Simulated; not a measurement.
Frontier orbitals of C4H5F3, SMILES `FC1CC(F)(F)C1`.

```tsv
atom	x (Å)	y (Å)	z (Å)
F1	1.0435	-1.9322	-0.4550
C2	0.8484	-0.6638	0.0280
C3	0.3014	0.3496	-0.9880
C4	-0.6708	0.7977	0.0976
F5	-0.2362	1.9090	0.7486
F6	-1.9441	1.0384	-0.2760
C7	-0.4065	-0.4757	0.8932
H8	1.7703	-0.3427	0.5158
H9	-0.2332	-0.1696	-1.7845
H10	0.9717	1.1022	-1.3985
H11	-0.2963	-0.3762	1.9712
H12	-1.1484	-1.2367	0.6476
```

Total charge 0; spin multiplicity 1. The structure was optimised at the PBE0-D4/def2-TZVP level. Basis def2-TZVPP.

| functional | HOMO (eV) | LUMO (eV) | gap (eV) |
| --- | --- | --- | --- |
| LDA (SPW92) | -7.80 | -0.12 | 7.68 |
| PBE | -7.60 | 0.09 | 7.69 |
| BLYP | -7.54 | 0.16 | 7.70 |
| PBE0 | -9.25 | 1.07 | 10.32 |
| B3LYP | -9.04 | 0.76 | 9.80 |
| r2SCANh | -8.57 | 0.92 | 9.49 |
| BHLYP | -10.84 | 1.87 | 12.71 |
| ωB97M-V | -11.62 | 2.74 | 14.36 |

From PBE to PBE0 the HOMO moves by −1.65 eV and the LUMO by +0.98 eV, and with ωB97M-V by −4.02 and +2.65 eV, so the gap grows from 7.69 to 14.36 eV with exact exchange. A positive LUMO is unbound and depends on the basis.

B3LYP here is the variant with VWN-RPA as its local correlation; programs differ in this.

Wall times of runs on this molecule (12 atoms): PBE0-D4/def2-TZVPP single point, 3.9 s; B97M-V/def2-TZVPP single point, 9.5 s; wB97M-V/def2-TZVPP single point, 13 s; PBE0-D4/def2-TZVP relaxation, 36 s; PBE0-D4/def2-TZVP vibrational analysis, 4.2 min. They ran on 4 threads of Intel Xeon Platinum 8259CL. The hosts were shared with other jobs. The program was a development build.
